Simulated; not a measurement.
Someone meant to run the program with B3LYP/aug-cc-pVDZ on H (SMILES [H]), doublet.

The program was given this input:
Input:
```yaml
crystal:
  periodic: [true, true, true]
  atoms:
    - {symbol: H, position_ang: [0.00000000, 0.00000000, 0.00000000]}
basis:
  gaussian:
    orbitals: aug-cc-pVDZ
hamiltonian:
  xc: b3lyp
magnetization: {spin_polarized: true, initial_magnetization: 1}
```

The log (banner, timings and long lists left out):

```
Error: YAML parse error: error: line 2 column 3: crystal: missing field `lattice` (a structure is typed as `lattice` and `atoms`, a molecule's as `atoms` in Å alone, or read from a run's directory, `checkpoint`)
 --> <input>:2:3
  |
1 | crystal:
2 |   periodic: [true, true, true]
  |   ^ crystal: missing field `lattice` (a structure is typed as `lattice` and `atoms`, a molecule's as `atoms` in Å alone, or read from a run's directory, `checkpoint`)
3 |   atoms:
4 |     - {symbol: H, position_ang: [0.00000000, 0.00000000, 0.00000000…
  |
```

Task: Find the mistake and give the fix.

Result: periodic was left true beside a Gaussian basis. The program stops before any SCF cycle: `Error: YAML parse error: error: line 2 column 3: crystal: missing field 'lattice' (a structure is typed as 'lattice' and 'atoms', a molecule's as 'atoms' in Å alone, or read from a run's directory, 'checkpoint')`. Mend: periodic: [false, false, false].
```diff
 crystal:
-  periodic: [true, true, true]
+  periodic: [false, false, false]
   atoms:
```
The mended run converges to -0.50166 Eh.
